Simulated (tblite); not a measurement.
Record of a relaxation.

C₅H₄GeN₂.
Atom-mapped SMILES: `[N:1]#[C:2][C:3]#[C:4][C@@H:5]([GeH3:6])[C:7]#[N:8]` (hydrogens: H9 on C5; H10, H11, H12 on Ge6)

Computed with GFN2-xTB (tblite), gas phase: L-BFGS steps from a force-field or distance-geometry start until the largest atomic force falls under 0.01 eV/Å. 14 of its 34 geometries are shown.

Step 0: E = -553.5576 eV, largest atomic force 3.019 eV/Å
```
atom  x, y, z in Å  |  force x, y, z in eV/Å
N1      4.314    0.150    1.526   -2.739   0.181  -1.257
C2      3.247    0.217    1.043    1.333  -0.127   0.635
C3      1.976    0.281    0.477    0.152   0.037   0.077
C4      0.868    0.353   -0.029    0.627   0.000   0.291
C5     -0.466    0.417   -0.614    0.829   1.287  -0.233
Ge6    -1.472   -1.189   -0.179   -0.939  -1.423   0.614
C7     -1.172    1.597   -0.113   -0.534   1.082   0.434
N8     -1.726    2.527    0.300    0.982  -1.728  -0.748
H9     -0.363    0.495   -1.723   -0.081   0.075   0.498
H10    -1.606   -1.303    1.368    0.065   0.042  -0.792
H11    -2.879   -1.113   -0.819    0.597  -0.003   0.256
H12    -0.720   -2.433   -0.721   -0.291   0.578   0.223
```

Step 3: E = -553.7540 eV, largest atomic force 0.717 eV/Å
```
atom  x, y, z in Å  |  force x, y, z in eV/Å
N1      4.281    0.153    1.510   -0.647   0.045  -0.305
C2      3.230    0.216    1.036    0.398  -0.060   0.203
C3      1.984    0.282    0.481   -0.337   0.051  -0.136
C4      0.881    0.356   -0.023    0.101   0.101   0.015
C5     -0.438    0.450   -0.613    0.154  -0.168   0.160
Ge6    -1.498   -1.228   -0.161   -0.003  -0.001   0.055
C7     -1.163    1.595   -0.116    0.451  -0.361  -0.186
N8     -1.716    2.506    0.291   -0.200   0.167   0.097
H9     -0.365    0.499   -1.708    0.038   0.098   0.095
H10    -1.605   -1.303    1.341   -0.022  -0.053  -0.229
H11    -2.858   -1.113   -0.809    0.210  -0.031   0.117
H12    -0.731   -2.413   -0.713   -0.144   0.212   0.113
```

Step 5: E = -553.7700 eV, largest atomic force 0.246 eV/Å
```
atom  x, y, z in Å  |  force x, y, z in eV/Å
N1      4.269    0.154    1.505   -0.097   0.002  -0.054
C2      3.222    0.214    1.034    0.027  -0.012   0.028
C3      1.979    0.284    0.480    0.068   0.013   0.051
C4      0.883    0.360   -0.024   -0.145   0.062  -0.100
C5     -0.428    0.446   -0.607   -0.162  -0.166  -0.028
Ge6    -1.501   -1.233   -0.156    0.130   0.202  -0.054
C7     -1.152    1.593   -0.118    0.162  -0.035   0.027
N8     -1.717    2.499    0.289   -0.012  -0.092  -0.037
H9     -0.363    0.504   -1.703    0.059   0.043   0.071
H10    -1.606   -1.305    1.329   -0.040  -0.065   0.002
H11    -2.847   -1.115   -0.803    0.061  -0.010   0.045
H12    -0.738   -2.402   -0.707   -0.051   0.057   0.047
```

Step 8: E = -553.7764 eV, largest atomic force 0.065 eV/Å
```
atom  x, y, z in Å  |  force x, y, z in eV/Å
N1      4.265    0.154    1.502   -0.016  -0.010  -0.013
C2      3.217    0.214    1.033    0.000   0.016   0.007
C3      1.975    0.286    0.480   -0.029   0.011   0.006
C4      0.880    0.364   -0.028    0.001  -0.029  -0.018
C5     -0.433    0.435   -0.607    0.029   0.049  -0.030
Ge6    -1.495   -1.223   -0.157    0.000   0.019   0.028
C7     -1.139    1.590   -0.117    0.012  -0.063   0.009
N8     -1.717    2.490    0.286   -0.013   0.009   0.009
H9     -0.359    0.508   -1.698    0.026   0.011  -0.040
H10    -1.609   -1.310    1.325   -0.025  -0.037   0.019
H11    -2.840   -1.115   -0.799    0.010   0.016   0.011
H12    -0.744   -2.395   -0.702    0.003   0.008   0.012
```

Step 10: E = -553.7772 eV, largest atomic force 0.122 eV/Å
```
atom  x, y, z in Å  |  force x, y, z in eV/Å
N1      4.263    0.153    1.500    0.038  -0.009   0.012
C2      3.215    0.215    1.033   -0.041   0.010  -0.010
C3      1.973    0.287    0.481   -0.009   0.010   0.010
C4      0.880    0.363   -0.029    0.040  -0.017  -0.003
C5     -0.431    0.438   -0.609   -0.004  -0.037  -0.043
Ge6    -1.494   -1.220   -0.155    0.014   0.011   0.001
C7     -1.138    1.587   -0.115   -0.067   0.095   0.037
N8     -1.717    2.488    0.286    0.034  -0.074  -0.014
H9     -0.357    0.509   -1.701    0.015   0.013  -0.036
H10    -1.611   -1.313    1.326   -0.019  -0.025   0.032
H11    -2.838   -1.114   -0.797   -0.007   0.019   0.004
H12    -0.744   -2.393   -0.701    0.007   0.004   0.010
```

Step 13: E = -553.7779 eV, largest atomic force 0.048 eV/Å
```
atom  x, y, z in Å  |  force x, y, z in eV/Å
N1      4.262    0.151    1.499    0.003  -0.001  -0.001
C2      3.213    0.217    1.034    0.014  -0.006   0.014
C3      1.971    0.289    0.483    0.005   0.008   0.007
C4      0.881    0.360   -0.034    0.002   0.010  -0.016
C5     -0.429    0.438   -0.615   -0.007  -0.008   0.002
Ge6    -1.493   -1.217   -0.152   -0.011  -0.020   0.001
C7     -1.138    1.585   -0.114    0.017  -0.003  -0.045
N8     -1.718    2.485    0.287   -0.014  -0.004   0.028
H9     -0.352    0.512   -1.707   -0.008   0.007   0.001
H10    -1.615   -1.320    1.329   -0.003   0.000  -0.004
H11    -2.837   -1.111   -0.795   -0.004   0.017   0.005
H12    -0.744   -2.391   -0.698    0.007   0.000   0.007
```

Step 15: E = -553.7781 eV, largest atomic force 0.057 eV/Å
```
atom  x, y, z in Å  |  force x, y, z in eV/Å
N1      4.263    0.151    1.498   -0.011   0.000  -0.004
C2      3.213    0.217    1.036    0.014  -0.003   0.010
C3      1.971    0.291    0.484   -0.003   0.005   0.000
C4      0.882    0.359   -0.036   -0.009   0.012  -0.010
C5     -0.429    0.437   -0.617    0.009   0.025   0.007
Ge6    -1.493   -1.218   -0.151   -0.008   0.004   0.002
C7     -1.138    1.586   -0.117    0.028  -0.042  -0.027
N8     -1.718    2.482    0.290   -0.013   0.003   0.017
H9     -0.352    0.514   -1.709   -0.011  -0.010   0.010
H10    -1.617   -1.322    1.331    0.001   0.005  -0.011
H11    -2.837   -1.108   -0.794   -0.004   0.011   0.003
H12    -0.743   -2.390   -0.696    0.007  -0.009   0.002
```

Step 18: E = -553.7783 eV, largest atomic force 0.030 eV/Å
```
atom  x, y, z in Å  |  force x, y, z in eV/Å
N1      4.263    0.150    1.498    0.002  -0.003   0.004
C2      3.213    0.217    1.036   -0.010   0.003  -0.005
C3      1.970    0.292    0.485    0.003   0.001   0.001
C4      0.882    0.361   -0.038    0.011   0.007   0.004
C5     -0.428    0.437   -0.618    0.006  -0.010  -0.007
Ge6    -1.494   -1.218   -0.151    0.009   0.008  -0.009
C7     -1.137    1.585   -0.119   -0.015   0.013   0.023
N8     -1.719    2.479    0.292    0.004  -0.017  -0.003
H9     -0.353    0.513   -1.710   -0.005  -0.015  -0.010
H10    -1.618   -1.322    1.330    0.001   0.007  -0.001
H11    -2.837   -1.105   -0.793   -0.004   0.007   0.000
H12    -0.742   -2.390   -0.695   -0.002  -0.001   0.002
```

Step 20: E = -553.7784 eV, largest atomic force 0.025 eV/Å
```
atom  x, y, z in Å  |  force x, y, z in eV/Å
N1      4.263    0.150    1.498    0.006  -0.003   0.007
C2      3.213    0.217    1.037   -0.001   0.004  -0.001
C3      1.970    0.293    0.486    0.005   0.001   0.000
C4      0.883    0.362   -0.039    0.007   0.002  -0.002
C5     -0.427    0.438   -0.619   -0.007  -0.017  -0.006
Ge6    -1.493   -1.217   -0.152    0.003  -0.009  -0.004
C7     -1.137    1.584   -0.119   -0.013   0.012   0.017
N8     -1.720    2.476    0.294   -0.003  -0.004   0.002
H9     -0.354    0.511   -1.711    0.003  -0.007  -0.013
H10    -1.618   -1.322    1.330    0.003   0.009  -0.003
H11    -2.838   -1.103   -0.792    0.007   0.005   0.001
H12    -0.742   -2.391   -0.694   -0.010   0.008   0.003
```

Step 23: E = -553.7784 eV, largest atomic force 0.020 eV/Å
```
atom  x, y, z in Å  |  force x, y, z in eV/Å
N1      4.263    0.149    1.499   -0.003  -0.002   0.003
C2      3.213    0.218    1.038    0.007   0.003   0.002
C3      1.971    0.294    0.486   -0.001   0.002  -0.005
C4      0.885    0.364   -0.040   -0.004  -0.005  -0.007
C5     -0.426    0.437   -0.621   -0.002   0.006   0.003
Ge6    -1.493   -1.216   -0.152   -0.005  -0.001   0.007
C7     -1.137    1.583   -0.118    0.004  -0.017  -0.009
N8     -1.721    2.474    0.296   -0.006   0.002   0.006
H9     -0.355    0.509   -1.713    0.004   0.004   0.006
H10    -1.618   -1.320    1.329    0.003   0.008   0.000
H11    -2.838   -1.100   -0.792    0.009   0.001  -0.002
H12    -0.742   -2.391   -0.693   -0.007  -0.003  -0.004
```

Step 25: E = -553.7785 eV, largest atomic force 0.012 eV/Å
```
atom  x, y, z in Å  |  force x, y, z in eV/Å
N1      4.263    0.148    1.500   -0.006   0.000   0.002
C2      3.213    0.218    1.038   -0.005   0.001  -0.004
C3      1.971    0.295    0.486    0.001   0.003  -0.005
C4      0.885    0.364   -0.042    0.002  -0.006   0.001
C5     -0.426    0.436   -0.621    0.007   0.001   0.002
Ge6    -1.493   -1.216   -0.152    0.004   0.008   0.002
C7     -1.137    1.582   -0.118   -0.003  -0.001  -0.004
N8     -1.722    2.472    0.297    0.002  -0.011   0.000
H9     -0.354    0.508   -1.714    0.001   0.006   0.007
H10    -1.618   -1.319    1.329    0.002   0.006   0.010
H11    -2.837   -1.099   -0.792   -0.002   0.001  -0.006
H12    -0.743   -2.391   -0.693   -0.003  -0.009  -0.005
```

Step 28: E = -553.7785 eV, largest atomic force 0.021 eV/Å
```
atom  x, y, z in Å  |  force x, y, z in eV/Å
N1      4.262    0.147    1.502   -0.001   0.003   0.003
C2      3.213    0.220    1.038   -0.007  -0.004  -0.005
C3      1.972    0.297    0.484    0.006   0.002  -0.003
C4      0.886    0.364   -0.044    0.004   0.001   0.010
C5     -0.425    0.436   -0.622    0.005  -0.010  -0.005
Ge6    -1.492   -1.216   -0.152    0.006  -0.002  -0.006
C7     -1.139    1.579   -0.118   -0.002   0.018   0.010
N8     -1.724    2.467    0.300    0.001  -0.013  -0.005
H9     -0.354    0.507   -1.714   -0.001   0.008  -0.008
H10    -1.617   -1.314    1.329    0.001   0.001   0.010
H11    -2.835   -1.095   -0.792   -0.010   0.000  -0.004
H12    -0.746   -2.393   -0.693   -0.003  -0.004   0.002
```

Step 30: E = -553.7786 eV, largest atomic force 0.011 eV/Å
```
atom  x, y, z in Å  |  force x, y, z in eV/Å
N1      4.261    0.146    1.503    0.002   0.003   0.004
C2      3.213    0.220    1.038    0.006  -0.004   0.001
C3      1.973    0.298    0.483    0.002   0.000  -0.003
C4      0.887    0.364   -0.045   -0.004   0.003   0.003
C5     -0.425    0.435   -0.623   -0.002   0.002  -0.004
Ge6    -1.492   -1.216   -0.151   -0.006  -0.006   0.000
C7     -1.139    1.578   -0.118    0.010  -0.003   0.004
N8     -1.725    2.465    0.302   -0.006   0.001   0.000
H9     -0.354    0.507   -1.715    0.001   0.006  -0.006
H10    -1.617   -1.312    1.331    0.001   0.000  -0.003
H11    -2.835   -1.093   -0.793   -0.002  -0.001   0.002
H12    -0.748   -2.394   -0.693   -0.003  -0.002   0.004
```

Step 33: E = -553.7786 eV, largest atomic force 0.007 eV/Å
```
atom  x, y, z in Å  |  force x, y, z in eV/Å
N1      4.261    0.147    1.505    0.001   0.001   0.002
C2      3.214    0.220    1.038    0.003   0.002   0.002
C3      1.974    0.299    0.482    0.001  -0.004  -0.002
C4      0.887    0.364   -0.045    0.001  -0.002  -0.004
C5     -0.424    0.435   -0.624    0.000   0.005   0.001
Ge6    -1.492   -1.216   -0.151   -0.003   0.004  -0.001
C7     -1.138    1.577   -0.118   -0.001  -0.006  -0.003
N8     -1.726    2.462    0.302   -0.001   0.002   0.002
H9     -0.354    0.508   -1.716    0.002   0.003   0.003
H10    -1.616   -1.310    1.331    0.001  -0.001  -0.007
H11    -2.835   -1.093   -0.793   -0.001  -0.002   0.004
H12    -0.749   -2.395   -0.693   -0.002  -0.003   0.004
```

Question: Summarise the path.

Answer: The energy falls by 21.32 kJ/mol from step 0 to step 33; nine tenths of that is first reached at step 5. It rises by more than 0.2 meV at steps 1 and 4. The largest force goes from 3.019 to 0.007 eV/Å. Among the bonds C5–Ge6 changes most, from 1.944 to 2.022 Å; the atoms move by 0.044 Å rms after alignment.

Question: Follow the three bonds and two angles with the largest change from start to end.

Answer: 
```tsv
step	E above end (kJ/mol)	largest force (eV/Å)	C5–Ge6 (Å)	Ge6–H10 (Å)	Ge6–H12 (Å)	C5–Ge6–H12 (°)	Ge6–C5–C7 (°)
0	21.32	3.019	1.944	1.557	1.551	109.5	109.9
1	28.11	7.021	1.992	1.534	1.535	108.5	109.1
3	2.37	0.717	2.036	1.507	1.515	107.4	108.4
4	2.49	1.274	2.061	1.479	1.494	106.5	108.0
6	0.59	0.424	2.034	1.492	1.500	107.1	108.6
7	0.31	0.350	2.015	1.491	1.496	107.5	109.1
9	0.19	0.050	2.020	1.488	1.495	107.3	108.9
10	0.14	0.122	2.021	1.488	1.495	107.3	108.7
11	0.11	0.111	2.022	1.489	1.495	107.3	108.5
13	0.07	0.048	2.021	1.491	1.495	107.2	108.3
14	0.06	0.068	2.021	1.491	1.495	107.1	108.3
16	0.04	0.024	2.022	1.490	1.495	107.1	108.3
17	0.04	0.018	2.023	1.490	1.495	107.0	108.3
19	0.03	0.037	2.023	1.490	1.496	107.0	108.2
20	0.03	0.025	2.023	1.490	1.496	107.1	108.2
22	0.02	0.015	2.022	1.491	1.496	107.1	108.1
23	0.02	0.020	2.022	1.490	1.495	107.1	108.0
24	0.02	0.014	2.022	1.490	1.495	107.1	108.0
26	0.01	0.017	2.022	1.489	1.495	107.1	108.0
27	0.01	0.023	2.022	1.489	1.495	107.2	107.9
29	0.00	0.012	2.021	1.490	1.495	107.2	107.8
30	0.00	0.011	2.021	1.490	1.495	107.2	107.8
32	0.00	0.012	2.022	1.491	1.495	107.3	107.7
33	0.00	0.007	2.022	1.491	1.495	107.3	107.7
```

The cost below is that of the whole relaxation. On one thread, Arm Neoverse N1 (aarch64), shared host, this took 0.32 s wall.
